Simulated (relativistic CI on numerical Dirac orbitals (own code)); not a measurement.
## Line list: Electric-dipole lines, Sg55+

Method of calculation: Dirac-Coulomb-Breit CI, orbitals from a KLI potential per configuration, QED by a radiative potential, unscaled Slater integrals (own radial code, finite nucleus).

Configurations in the expansion (outside the closed core [Ar] 3d10): 4s2 4p6 4d10 4f5, 4s2 4p6 4d9 4f6, 4s2 4p6 4d10 4f4 5s, 4s2 4p5 4d10 4f6, 4s2 4p6 4d10 4f4 5p, 4s2 4p6 4d10 4f3 5s2, 4s 4p6 4d10 4f6, 4s2 4p6 4d10 4f3 5s 5p, 4s2 4p6 4d10 4f4 5d, 4s2 4p6 4d10 4f3 5s 5d, 4s2 4p6 4d10 4f3 5p2, 4p6 4d10 4f7, 4s2 4p5 4d10 4f4 5s2. Levels of other configurations are missing.

| λ vac (Å) | Lower | Upper | A (s⁻¹) | E lower (10³ cm⁻¹) | E upper (10³ cm⁻¹) |
| --- | --- | --- | --- | --- | --- |
| 26.353 | 4s2 4p6 4d10 4f5 4G°_5/2 [1] | 4s2 4p6 4d9 4f6 4G_5/2 [383] | 3.77e+11 | 0.0 | 3794.6 |
| 26.507 | 4s2 4p6 4d10 4f5 4G°_5/2 [1] | 4s2 4p6 4d9 4f6 2D_5/2 [370] | 1.60e+11 | 0.0 | 3772.6 |
| 26.563 | 4s2 4p6 4d10 4f5 4G°_5/2 [1] | 4s2 4p6 4d9 4f6 4G_5/2 [366] | 3.82e+12 | 0.0 | 3764.6 |
| 26.626 | 4s2 4p6 4d10 4f5 4G°_5/2 [1] | 4s2 4p6 4d9 4f6 4G_5/2 [358] | 1.22e+12 | 0.0 | 3755.8 |
| 26.657 | 4s2 4p6 4d10 4f5 4G°_5/2 [1] | 4s2 4p6 4d9 4f6 4G_5/2 [353] | 3.67e+11 | 0.0 | 3751.3 |
| 26.662 | 4s2 4p6 4d10 4f5 4G°_5/2 [1] | 4s2 4p6 4d9 4f6 4G_7/2 [352] | 2.17e+11 | 0.0 | 3750.7 |
| 26.827 | 4s2 4p6 4d10 4f5 4G°_5/2 [1] | 4s2 4p6 4d9 4f6 4H_7/2 [340] | 1.54e+12 | 0.0 | 3727.5 |
| 26.886 | 4s2 4p6 4d10 4f5 4G°_5/2 [1] | 4s2 4p6 4d9 4f6 4H_7/2 [335] | 5.37e+11 | 0.0 | 3719.4 |
| 26.933 | 4s2 4p6 4d10 4f5 4G°_5/2 [1] | 4s2 4p6 4d9 4f6 4H_7/2 [333] | 2.91e+12 | 0.0 | 3713.0 |
| 26.970 | 4s2 4p6 4d10 4f5 4G°_5/2 [1] | 4s2 4p6 4d9 4f6 2G_7/2 [329] | 3.05e+11 | 0.0 | 3707.8 |
| 26.989 | 4s2 4p6 4d10 4f5 4G°_5/2 [1] | 4s2 4p6 4d9 4f6 2G_7/2 [325] | 2.72e+11 | 0.0 | 3705.3 |
| 27.123 | 4s2 4p6 4d10 4f5 4G°_5/2 [1] | 4s2 4p6 4d9 4f6 4G_7/2 [314] | 8.79e+10 | 0.0 | 3686.9 |
| 27.785 | 4s2 4p6 4d10 4f5 4G°_7/2 [2] | 4s2 4p6 4d9 4f6 4G_9/2 [400] | 1.32e+11 | 213.4 | 3812.4 |
| 27.807 | 4s2 4p6 4d10 4f5 4G°_7/2 [2] | 4s2 4p6 4d9 4f6 4H_9/2 [394] | 4.10e+11 | 213.4 | 3809.7 |
| 27.847 | 4s2 4p6 4d10 4f5 4G°_5/2 [1] | 4s2 4p6 4d9 4f6 4F_3/2 [248] | 1.53e+12 | 0.0 | 3591.1 |
| 27.917 | 4s2 4p6 4d10 4f5 4G°_5/2 [1] | 4s2 4p6 4d9 4f6 4F_3/2 [241] | 3.54e+11 | 0.0 | 3582.0 |
| 27.923 | 4s2 4p6 4d10 4f5 4G°_7/2 [2] | 4s2 4p6 4d9 4f6 4G_5/2 [383] | 3.31e+11 | 213.4 | 3794.6 |
| 27.957 | 4s2 4p6 4d10 4f5 6H°_5/2 [3] | 4s2 4p6 4d9 4f6 2G_7/2 [388] | 1.01e+11 | 227.2 | 3804.2 |
| 28.054 | 4s2 4p6 4d10 4f5 4G°_7/2 [2] | 4s2 4p6 4d9 4f6 4I_9/2 [374] | 1.19e+11 | 213.4 | 3777.9 |
| 28.114 | 4s2 4p6 4d10 4f5 6H°_5/2 [3] | 4s2 4p6 4d9 4f6 4D_3/2 [378] | 3.07e+11 | 227.2 | 3784.2 |
| 28.129 | 4s2 4p6 4d10 4f5 4G°_7/2 [2] | 4s2 4p6 4d9 4f6 4H_9/2 [368] | 5.55e+11 | 213.4 | 3768.5 |
| 28.169 | 4s2 4p6 4d10 4f5 2L°_15/2 [6] | 4s2 4p6 4d9 4f6 4K_17/2 [395] | 1.04e+11 | 259.9 | 3809.9 |
| 28.230 | 4s2 4p6 4d10 4f5 4G°_7/2 [2] | 4s2 4p6 4d9 4f6 4G_5/2 [358] | 3.97e+11 | 213.4 | 3755.8 |
| 28.245 | 4s2 4p6 4d10 4f5 2H°_9/2 [7] | 4s2 4p6 4d9 4f6 2I_11/2 [398] | 1.99e+11 | 271.1 | 3811.6 |
| 28.337 | 4s2 4p6 4d10 4f5 2H°_9/2 [7] | 4s2 4p6 4d9 4f6 4I_11/2 [387] | 1.80e+11 | 271.1 | 3800.1 |
| 28.340 | 4s2 4p6 4d10 4f5 6H°_5/2 [3] | 4s2 4p6 4d9 4f6 4G_5/2 [358] | 1.72e+11 | 227.2 | 3755.8 |
| 28.496 | 4s2 4p6 4d10 4f5 4D°_1/2 [5] | 4s2 4p6 4d9 4f6 4D_1/2 [365] | 4.67e+11 | 255.0 | 3764.2 |
| 28.517 | 4s2 4p6 4d10 4f5 2H°_9/2 [7] | 4s2 4p6 4d9 4f6 4G_11/2 [373] | 1.20e+11 | 271.1 | 3777.7 |
| 28.659 | 4s2 4p6 4d10 4f5 2L°_15/2 [6] | 4s2 4p6 4d9 4f6 4K_17/2 [349] | 1.29e+11 | 259.9 | 3749.2 |
| 29.037 | 4s2 4p6 4d10 4f5 2L°_15/2 [6] | 4s2 4p6 4d9 4f6 4K_17/2 [322] | 8.45e+10 | 259.9 | 3703.8 |

Terms are leading LS components. Brackets give the number of a level in order of energy, since labels repeat. The list gives strong lines, with weight on those to low levels, without lines whose two gauges differ by over a factor of 2.5, among the lowest 400 of 9793 levels, so that lines to higher ones, which can be the strongest, are missing. Levels whose partners in the same complex of configurations lie outside the list can be far off, and so can their lines. Rates are taken at the computed energies, electric ones in the length gauge.

At this charge energies of transitions that change n are usually good to better than 1 %, and those within a shell (Δn = 0) to a few per cent.

LS names give the leading component of a level, which can be under half, so a name can repeat, a term be missing and a line seem to break the LS rules.

The run behind this took 7.6 s of wall time on one thread (processor not recorded).
